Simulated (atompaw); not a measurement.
Building the PAW (atompaw) potential for P (LDA (PW92), non-relativistic).

The input file (atompaw 4.2.0.5):

```
P 15
LDA-PW loggrid 1500 logderivrange -3 5 201
3 3 0 0 0 0
3 1 2.5
0 0 0
c
c
v
c
v
1
1.55 1.15 1.05 1.05
y
-0.7
n
y
0.75
n
bloechl sinc
2 1 troulliermartins
PWSCFOUT
UPFDX 0.0125d0 UPFXMIN -7.d0 UPFZMESH 15.d0
END
```

Command:

```bash
atompaw < P.input > P.log
```

Resulting log (summary file):

```
[... start of the log left out ...]
   3  1      2.5000000E+00 -7.1740787E-01

 Total energy
   Total                    :     -679.60133939269349
   Valence                  :      -52.41186866730635

 PAW parameters:
       lmax =            1
         rc =    1.5591216668406103
        irc =         1005
   rc_shape =    1.1522590779859019
    rc_vloc =    1.0556754260300922
    rc_core =    1.0556754260300922
   Vloc: Norm-conserving Troullier-Martins with l= 2;e=   1.0000E+00
   Projector type: Bloechl + Gram-Schmidt ortho.
   Sinc^2 compensation charge shape zeroed at   1.1523E+00

 Number of basis functions     4
 No.   n  nodes  l      Energy         Cp coeff         Occ
  1    3    2    0   -0.1351458E+01 -0.2613800E+02  0.2000000E+01
  2  999    3    0   -0.7000000E+00 -0.3694034E+01  0.0000000E+00
  3    3    1    1   -0.7174079E+00 -0.1800587E+02  0.2500000E+01
  4  999    2    1    0.7500000E+00  0.1578712E+02  0.0000000E+00

 Eigenvalues of overlap operator (in the basis of projectors):
    1       -3.73575727E-02
    2        1.44919050E-02
    3        2.89618094E+00
    4        5.27944618E+00

The overlap operator has at least one negative eigenvalue!
It might be not positive definite...
Program is stopping.
This probably means that your projectors are too similar
or that your PAW basis is incomplete.
Advice: try to change your input parameters (f.i. : reference energies).
```

The run stopped because the overlap operator built from these waves and projectors is not positive definite.

The run took about 0.09 s on one core of a shared server CPU.
